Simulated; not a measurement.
Reactions of C₂H₅GeN, SMILES `NC#[C][GeH3]`.

Calculated with an electronic-structure code (gas phase, PBE0-D4/def2-TZVP geometries, no zero-point term in ΔE). CCSD(T)/CBS adds triple-zeta CCSD(T) − MP2 to the extrapolated MP2 energy (def2 sets, frozen cores). This one scheme is used for every species, atoms too. Double bonds are as drawn, so ΔE can hold a change between cis and trans. Functionals use def2-TZVPP. B3LYP here is the variant with VWN-RPA as its local correlation; programs differ in this. No spin–orbit coupling; open shells (•) take unrestricted orbitals. Spin–orbit coupling would lower the free atoms: a little for C; clearly for Ge. For Ge, Se outer-core shells are correlated without core-valence functions, so the limit isn't a true one: a few kJ/mol of doubt a bond, and 10 to 20 or more in all where bonds break to atoms. Scalar relativity is left out up to krypton. Each species was taken in one conformer, which may not be the lowest.

| reaction | CCSD(T)/CBS(def2) (kJ/mol) |
| --- | --- |
| `NC#[C][GeH3]` → 2 C• + Ge• + 5 H• + N• | 3189 |
| `NC#[C][GeH3]` → `C1=[N][GeH2][CH2]1` | ? |
| `NC#[C][GeH3]` → `C#CN` + `[GeH2]` | 192 |
| `NC#[C][GeH3]` + `CO[Si](C)(F)[SeH]` → `CO[Si](C)(F)[GeH3]` + `NC#C[SeH]` | 118 |
| `NC#[C][GeH3]` + `CN[SiH2]F` → `C[N]([GeH3])[SiH2]F` + `C#CN` | ? |
| `NC#[C][GeH3]` + `O[SiH](O)/C=C/[SiH3]` → `O[SiH](O)/C=[CH]\[GeH3]` + `NC#C[SiH3]` | -8 |
| `NC#[C][GeH3]` + `BC(B)C` → `B[CH](C)[GeH3]` + `BC#CN` | -50 |
| `NC#[C][GeH3]` + `CO[SiH](O)F` → `CO[SiH](F)[O][GeH3]` + `C#CN` | ? |
| `NC#[C][GeH3]` + `N[SiH3]` → `[SiH3][NH][GeH3]` + `C#CN` | 13 |
| `NC#[C][GeH3]` + H₂ → `C#[C][GeH3]` + NH₃ | -78 |

Fill in the missing values. (Best estimate.)

The program gave: `NC#[C][GeH3]` → `C1=[N][GeH2][CH2]1`: -69.3 kJ/mol; `NC#[C][GeH3]` + `CN[SiH2]F` → `C[N]([GeH3])[SiH2]F` + `C#CN`: +13.1 kJ/mol; `NC#[C][GeH3]` + `CO[SiH](O)F` → `CO[SiH](F)[O][GeH3]` + `C#CN`: -17.1 kJ/mol.

Largest T1 diagnostic: 0.015, for `BC#CN`.

Wall-clock times of runs on species here (2 to 15 atoms): PBE0-D4/def2-TZVPP single point (22 runs), 0.05 to 29 s each on 2 to 4 threads, plus one NVIDIA H100 GPU for 6 of the runs; PBE0-D4/def2-TZVP vibrational analysis (18 runs), 0.15 s to 4.8 min each on 2 to 4 threads, plus one NVIDIA H100 GPU for 3 of the runs. They ran on various AMD EPYC and Arm Neoverse processors (where recorded). Some hosts and some GPUs were shared with other jobs. The program was a development build.
